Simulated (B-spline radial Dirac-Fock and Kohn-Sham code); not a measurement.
# U 3d5/2: cross section and angular parameters

System: the free uranium atom, 1s2 2s2 2p6 3s2 3p6 3d10 4s2 4p6 4d10 4f14 5s2 5p6 5d10 5f3 6s2 6p6 6d1 7s2; threshold 3552.0 eV (tabulated edge). The computed values come from a radial B-spline solver: Dirac-Hartree-Slater photoionisation with a Latter tail; cross sections with all multipoles, angular parameters from the dipole term and its interference with E2.

For linearly polarised light dσ/dΩ = σ/(4π) [1 + β P₂(cos θ) + (δ + γ cos²θ) sin θ cos φ], with θ from the polarisation vector and φ the angle between the beam and the projection of the electron momentum on the plane normal to the polarisation.

| hν (eV) | σ (kb) | β | γ | δ |
| --- | --- | --- | --- | --- |
| 3750 | 251 | 0.478 | -0.166 | -0.041 |
| 4640 | 141 | 0.996 | -0.296 | 0.004 |
| 4700 | 136 | 1.012 | -0.285 | 0.008 |
| 5414.7 | 90.7 | 1.142 | -0.112 | 0.044 |
| 7490 | 34.3 | 1.242 | 0.443 | 0.101 |
| 8970 | ? | ? | ? | ? |
| 9251.7 | 17.7 | 1.237 | 0.834 | 0.134 |
| 10400 | 12.2 | 1.220 | 1.052 | 0.154 |
| 15000 | 3.58 | 1.122 | 1.711 | 0.231 |

Problem. Give the values at 8970 eV.

Solution. σ = 19.5 kb, β = 1.240, γ = 0.776, δ = 0.129.
